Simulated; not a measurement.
A made-up structure of C$_{2}$H$_{4}$OSi, singlet:

```xyz
8
angstrom
O 1.9305 1.9931 -0.4964
C 0.8362 1.1951 -0.5577
C 0.5273 -0.0322 0.4601
Si -1.0540 -1.1089 0.2924
H -0.0202 1.3815 -1.4435
H 1.3514 -0.2309 1.3324
H -1.4007 -2.3653 1.3095
H -2.1704 -0.8325 -0.8968
```

It is relaxed with PBE-D4/def2-SVP and then PBE0-D4/def2-TZVP. Atoms count as bonded within 1.22 times the sum of their covalent radii (H–H: 0.88 Å). The end point is not checked to be a true minimum.

(1) Does its bonding change? (A judgement: the text doesn't fix the answer.)

Answers

(1) The calculation gives: No: no bond forms or breaks.

Where it ends: The first stage lowers the energy by 2.02 eV in 5 steps. It ends as C₂H₄OSi (O=CC=[SiH2]):
```xyz
8
angstrom
O 1.7232 1.7801 -0.4437
C 0.7466 1.0669 -0.4980
C 0.4712 -0.0289 0.4109
Si -0.9409 -0.9900 0.2612
H -0.0184 1.2328 -1.2886
H 1.2070 -0.2064 1.1898
H -1.2511 -2.1118 1.1690
H -1.9375 -0.7427 -0.8006
```

For scale, one of the runs: PBE0-D4/def2-TZVP relaxation, 154 basis functions, launched by `dft run in.yaml --threads 2 --pin off --events-out ev --progress --plain --max-ram 4352MiB`. Hardware: 2 CPU threads of an Arm Neoverse V1, shared host. Wall time about 26 s.
